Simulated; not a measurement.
`C#[C][Zr]([OH])([F])[Cl]` + HCl → `C#[C][Zr]([F])([Cl])[Cl]` + H₂O at 500 K and 1 bar (ligand exchange at a Zr–O bond).

Isolated molecules relaxed with PBE0-D4/def2-TZVP; ΔE leaves out vibrations. CCSD(T)/CBS adds triple-zeta CCSD(T) − MP2 to the extrapolated MP2 energy (def2 sets, frozen cores). This one scheme is used for every species. def2 core potentials past Kr. For Zr outer-core shells are correlated without core-valence functions, which leaves a few kJ/mol of doubt a bond. One conformer a species, not always the lowest.

```tsv
species	CCSD(T)/CBS energy (Eh)	H − E (kJ/mol)	S (J/(mol·K))
`C#[C][Zr]([OH])([F])[Cl]`	-759.21682	143.5	477.5
HCl	-460.38127	32.5	201.9
`C#[C][Zr]([F])([Cl])[Cl]`	-1143.22758	110.1	468.2
H₂O	-76.37941	73.2	206.3
```

H − E and S are ideal-gas, rigid-rotor, harmonic terms from PBE0-D4/def2-TZVP, for one conformer and one mirror image of each species. 1 Eh = 2625.50 kJ/mol, R = 8.31446 J/(mol·K).

By hand: ΔE, ΔH, ΔS and ΔG.

ΔE = (-1143.22758) + (-76.37941) − (-759.21682) − (-460.38127) = -0.00890 Eh = -23.4 kJ/mol. Δ(H − E) = 110.1 + 73.2 − 143.5 − 32.5 = 7.3, so ΔH = -16.1 kJ/mol. ΔS = 468.2 + 206.3 − 477.5 − 201.9 = -4.9 J/(mol·K). ΔG = -16.1 − 500 × (-4.9)/1000 = -13.7 kJ/mol.

By hand: the equilibrium constant, and the temperature at which ΔG would vanish if ΔH and ΔS stayed fixed.

log₁₀ K = −ΔG/(RT ln 10) = 1.4. ΔG = 0 at ΔH/ΔS = 3286 K, far beyond where these terms or the molecules hold.

The number of gas molecules stays the same, so ΔS is small and ΔH decides. A doubt of 5 kJ/mol in ΔE shifts log₁₀ K by 0.5 here. Other conformers and mirror images would add mixing entropy, several J/(mol·K) or more a flexible species. These are equilibria of isolated gas molecules and say nothing of rates. Largest T1 diagnostic: 0.017 (customary marks: 0.02 for closed shells, 0.045 for open ones).

Wall times of runs on species here (2 to 8 atoms): PBE0-D4/def2-TZVP relaxation (4 runs), 0.65 to 69 s each; PBE0-D4/def2-TZVP vibrational analysis (4 runs), 0.8 s to 2.4 min each. They ran on 2 to 4 threads of Arm Neoverse V1 (where recorded). Some hosts were shared with other jobs. The program was a development build.
